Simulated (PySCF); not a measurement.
C6H11F3N (charge +1).
Atom-mapped SMILES: `[CH2:1]=[CH:2][CH2:3][C@H:4]([NH2+:5][CH3:6])[C:7]([F:8])([F:9])[F:10]` (hydrogens: H11, H12 on C1; H13 on C2; H14, H15 on C3; H16 on C4; H17, H18 on N5; H19, H20, H21 on C6)

Geometry (PBE0-D3(BJ)/def2-SVP, Å), atoms numbered from 1 in this order:
```
atom  x, y, z in Å
C1     2.4325   -1.4371   -0.0382
C2     1.8507   -0.5322    0.7580
C3     1.2463    0.7492    0.2690
C4    -0.2824    0.6787    0.3191
N5    -0.7372   -0.5241   -0.4461
C6    -2.0429   -1.1250   -0.0659
C7    -0.9484    1.9246   -0.2673
F8    -0.4574    3.0082    0.2913
F9    -2.2659    1.8956   -0.0822
F10   -0.7246    1.9646   -1.5870
H11    2.5618   -1.2643   -1.1131
H12    2.8518   -2.3621    0.3662
H13    1.7851   -0.7272    1.8358
H14    1.5555    1.5991    0.8958
H15    1.5707    0.9737   -0.7606
H16   -0.6353    0.5584    1.3548
H17    0.0272   -1.2201   -0.3181
H18   -0.7308   -0.2866   -1.4488
H19   -2.2177   -2.0077   -0.6932
H20   -2.8396   -0.3889   -0.2155
H21   -1.9971   -1.4207    0.9892
```

Level of theory: PySCF 2.14.0, PBE0-D3(BJ)/def2-SVP geometry optimisation, gas phase.

Masses are those of the commonest isotopes; rigid-rotor values at the optimised geometry. The values belong to one conformer with, in the numbering `[CH2:1]=[CH:2][CH2:3][C@H:4]([NH2+:5][CH3:6])[C:7]([F:8])([F:9])[F:10]`, C1–C2–C3–C4 107°, C2–C3–C4–N5 -55°, C3–C4–N5–C6 154°.

(1) Give the principal moments of inertia and the rotational constants in cm⁻¹.

(2) What kind of rotor is it?

(3) Is it planar, by Δ = Ic − Ia − Ib?

(4) Give the other two planar moments, Paa and Pbb, and the rms extents of the mass along the axes.

(5) List the rotational levels J(Ka,Kc) to J = 2 (K).

(6) Which lines would a microwave search look for?

Results:

(1) Ia = 274.27, Ib = 542.93, Ic = 690.65 u·Å²; 505379 MHz·u·Å²/I gives 1843, 930.8 and 731.7 MHz, that is A = 0.06146, B = 0.03105, C = 0.02441 cm⁻¹.

(2) An asymmetric top; Ray's κ = -0.642.

(3) Not planar: Δ = Ic − Ia − Ib = -126.55 u·Å². For a rigid frame Δ = −2 Σ m c², so Σ m c² = 63.28 u·Å² lies off the ab plane: 11.99 from hydrogen and 51.28 from heavier atoms. The atom farthest from that plane is 1.57 Å away.

(4) Paa = Σ m a² = (Ib + Ic − Ia)/2 = 479.65 and Pbb = Σ m b² = (Ia + Ic − Ib)/2 = 210.99 u·Å². With the mass M = 154.08 u, the rms extents √(P/M) along a, b and c are 1.76, 1.17, 0.64 Å.

(5) Above 0(0,0), as E/k:
J = 1: 1(0,1) 0.080, 1(1,1) 0.124, 1(1,0) 0.133
J = 2: 2(0,2) 0.238, 2(1,2) 0.274, 2(1,1) 0.302, 2(2,1) 0.434, 2(2,0) 0.435
Those of J = 1 are B + C, A + C and A + B.

(6) The dipole components (about the centre of mass, as the species is charged) are |μa| = 4.92 D, |μb| = 4.68 D, |μc| = 0.04 D. Intensities carry the squares of the components, which stand as 1.00 : 0.90 : 0.00 (a : b : c). Some lines, for components of 0.1 D or more:

```
type  branch         J(Ka,Kc)    MHz  lower level (cm⁻¹)
   b       R  4(2,2) ← 3(3,1)   1956               0.637
   a       R  2(1,2) ← 1(1,1)   3126               0.086
   a       R  2(0,2) ← 1(0,1)   3296               0.055
   a       R  2(1,1) ← 1(1,0)   3524               0.093
   b       R  4(1,3) ← 3(2,2)   4525               0.468
   b       Q  3(3,0) ← 3(2,1)   4934               0.472
   a       R  3(2,1) ← 2(2,0)   5101               0.302
   b       R  3(1,3) ← 2(0,2)   5414               0.165
   b       Q  4(4,0) ← 4(3,1)   7015               0.861
   b       Q  4(4,1) ← 4(3,2)   7034               0.860
   b       R  3(2,1) ← 2(1,2)   8462               0.190
   b       R  3(3,1) ← 2(2,0)  10032               0.302
```

PBE0-D3(BJ)/def2-SVP frequencies: not computed here. These are rigid-rotor constants of the computed structure; measured ground-state constants (B0) also hold zero-point vibration. A rigid rotor knows nothing of internal rotation, which can split or shift real lines. Quadrupole hyperfine structure (14N) is left out.

Timing: the PBE0-D3(BJ)/def2-SVP geometry optimisation behind this (21 atoms in its input) took 3 min of wall time on one thread (processor not recorded).
